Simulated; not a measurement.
W(CH)(NH2)3 (CH₇N₃W). Total charge 0; singlet. Geometry PBE0-D4/def2-SVP.

| atom | x (Å) | y (Å) | z (Å) |
| --- | --- | --- | --- |
| W1 | 0.003 | 0.032 | -0.013 |
| C2 | 0.137 | 1.646 | -0.657 |
| H3 | 0.221 | 2.657 | -1.062 |
| N4 | 1.590 | -0.868 | -0.732 |
| H5 | 1.796 | -1.844 | -0.529 |
| H6 | 2.310 | -0.482 | -1.332 |
| N7 | -1.707 | -0.597 | -0.739 |
| H8 | -2.352 | -0.099 | -1.342 |
| H9 | -2.071 | -1.527 | -0.537 |
| N10 | 0.022 | 0.324 | 1.926 |
| H11 | -0.042 | -0.446 | 2.590 |
| H12 | 0.093 | 1.203 | 2.426 |

In the def2 sets W takes a core potential; there is no spin–orbit coupling. The restricted singlet is unstable towards broken spin symmetry in Hartree–Fock (as tested in another run); at PBE-D4/def2-TZVPD, r2SCAN-D4/def2-TZVP, PBE0-D4/def2-TZVPD, ωB97X-V/def2-TZVP and others this wasn't settled.

Question: Estimate the orbital energies around the gap (eV) with PBE-D4/def2-TZVPD, r2SCAN-D4/def2-TZVP, PBE0-D4/def2-TZVPD, ωB97X-V/def2-TZVP, ωB97M-V/def2-TZVP.

Answer: 
```
orbital  PBE-D4/def2-TZVPD  r2SCAN-D4/def2-TZVP  PBE0-D4/def2-TZVPD  ωB97X-V/def2-TZVP  ωB97M-V/def2-TZVP
 HOMO−9             -11.65               -12.00              -13.30             -15.85             -15.69
 HOMO−8             -10.06               -10.33              -11.68             -14.17             -14.02
 HOMO−7              -9.43                -9.73              -11.01             -13.48             -13.35
 HOMO−6              -9.43                -9.73              -11.01             -13.48             -13.35
 HOMO−5              -8.63                -8.93              -10.18             -12.58             -12.46
 HOMO−4              -6.63                -6.82               -8.02             -10.50             -10.40
 HOMO−3              -6.63                -6.82               -8.02             -10.50             -10.40
 HOMO−2              -5.47                -5.65               -6.75              -9.01              -8.91
 HOMO−1              -5.37                -5.47               -6.52              -8.77              -8.70
   HOMO              -5.37                -5.47               -6.52              -8.77              -8.70
   LUMO              -1.07                -0.58               -0.42               1.60               1.20
 LUMO+1              -0.78                -0.48                0.06               2.31               2.03
 LUMO+2              -0.78                -0.48                0.06               2.31               2.20
 LUMO+3              -0.50                 0.30                0.23               2.34               2.20
 LUMO+4              -0.18                 0.81                0.48               3.28               2.92
 LUMO+5              -0.18                 0.81                0.48               3.28               2.92
```

Wall-clock times with 12 atoms in the input: PBE-D4/def2-TZVPD single point, 3 s; PBE0-D4/def2-TZVPD single point, 3.6 s; r2SCAN-D4/def2-TZVP single point, 3.8 s; wB97X-V/def2-TZVP single point, 8.5 s; wB97M-V/def2-TZVP single point, 9.5 s. They ran on 4 threads of Arm Neoverse V1. Launch command: `dft run in.yaml --threads 4 --pin off --events-out ev --progress --plain --max-ram 4787MiB`. Each time covers all that its run computed. The hosts were shared with other jobs. The program was a development build.
